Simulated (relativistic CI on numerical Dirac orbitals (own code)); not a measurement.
Method of calculation: Dirac-Coulomb-Breit CI, orbitals from a KLI potential per configuration, QED by a radiative potential, unscaled Slater integrals (own radial code, finite nucleus).

Configurations in the expansion (outside the closed core 1s2): 2s2 2p3, 2s 2p4, 2p5, 2s2 2p2 3s, 2p4 3s, 2s2 2p2 3p, 2p4 3p, 2s2 2p2 3d, 2p4 3d, 2s 2p3 3s, 2s 2p3 3p, 2s 2p3 3d, 2s2 2p2 4s, 2s2 2p2 4p, 2s2 2p2 4d, 2s2 2p2 4f, 2s2 2p 3s2, 2s2 2p 3s 3p, 2s2 2p 3s 3d, 2s2 2p2 5s, 2s2 2p 3p2, 2s2 2p2 5p, 2s 2p3 4s, 2s2 2p2 5d, 2s2 2p2 5f, 2s2 2p2 5g, 2s2 2p 3p 3d, 2s 2p3 4p, 2s 2p3 4d, 2s 2p3 4f, 2s 2p2 3s2, 2s2 2p 3d2, 2s 2p2 3s 3p, 2s 2p2 3s 3d, 2s 2p2 3p2, 2s 2p2 3p 3d. Levels of other configurations are missing.

At this charge energies of transitions that change n are usually good to better than 1 %, and those within a shell (Δn = 0) to a few per cent.

Outline of the computed level scheme of Ac LXXXIII. Lowest level of each configuration: 2s2 2p3 2P°_3/2 at 0.0 eV; 2s 2p4 4P_5/2 at 3824.7 eV; 2p5 2P°_3/2 at 7881.4 eV; 2s2 2p2 3s 4P_1/2 at 12666.5 eV; 2s2 2p2 3p 2P°_1/2 at 12810.3 eV; 2s2 2p2 3d 2D_3/2 at 13925.4 eV; 2s 2p3 3s 4P°_5/2 at 16467.1 eV; 2s 2p3 3p 2D_5/2 at 16622.5 eV.

Some strong electric-dipole decays among the lowest 45 levels: 2s2 2p2 3d 2D_5/2 → 2s2 2p3 2P°_3/2 (3.2e+15 s⁻¹); 2s 2p3 3p 2P_1/2 → 2s2 2p3 2P°_3/2 (1.2e+15 s⁻¹); 2s 2p3 3p 2D_5/2 → 2s2 2p3 2P°_3/2 (1.2e+15 s⁻¹); 2s 2p3 3p 2D_3/2 → 2s2 2p3 2P°_3/2 (7.5e+14 s⁻¹); 2s2 2p2 3d 4F_3/2 → 2s2 2p3 2P°_3/2 (6.1e+14 s⁻¹); 2s2 2p2 3s 4P_1/2 → 2s2 2p3 2P°_3/2 (6.1e+14 s⁻¹); 2s2 2p2 3d 2D_3/2 → 2s2 2p3 2P°_3/2 (5.5e+14 s⁻¹); 2s2 2p2 3s 2P_1/2 → 2s2 2p3 4S°_3/2 (5.1e+14 s⁻¹).

LS names give the leading component of a level, which can be under half, so a name can repeat, a term be missing and a line seem to break the LS rules.

Time and hardware: the calculation behind this took 4.1 s of wall time on one thread (processor not recorded).
